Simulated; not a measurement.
Relaxations of different proposals for one formula. [TiBr3]+, drawn as [Br][Ti+]([Br])[Br]. Multiplicity 1 throughout.

Atoms are numbered as in this geometry, which each start damages in one way:

```xyz
4

Ti    -0.3524     0.3365     0.6586
Br    -1.4984    -1.4068    -0.4267
Br     0.0966     1.7311    -1.1764
Br     1.7542    -0.6608     0.9446
```
Charge +1, spin multiplicity 1.

Level of theory: PBE0/def2-TZVP, restricted.

|  | start | first stationary point | final structure | point group | ΔE (kcal/mol) |
|---|---|---|---|---|---|
| A | all coordinates scaled by 1.25 | minimum | same bonds | C3v | 0.0 |
| B | bond Ti1-Br3 stretched by 0.5 A | minimum | same bonds | C3v | 0.0 |
| C | positions of Ti1 and Br4 exchanged | minimum | same bonds | C3v | 0.0 |
| D | every atom displaced at random, sigma 0.30 A | minimum | same bonds | C3v | 0.0 |
| E | all coordinates scaled by 0.88 | minimum | same bonds | C3v | 0.0 |
| F | every atom displaced at random, sigma 0.20 A | minimum | same bonds | C3v | 0.0 |
| G | every atom displaced at random, sigma 0.10 A | minimum | same bonds | C3v | 0.0 |

ΔE is the electronic energy of the final structure above the lowest one found. Bonds are judged by distance (1.2 times the sum of covalent radii, 1.32 for bridging hydrogen, 1.5 where pieces are held stiffly; atoms across a flat four-ring of two O, N, S or halogen bridges, and doubly bridged s-block atoms, are not joined). A few starts can't show that the lowest structure is among them.
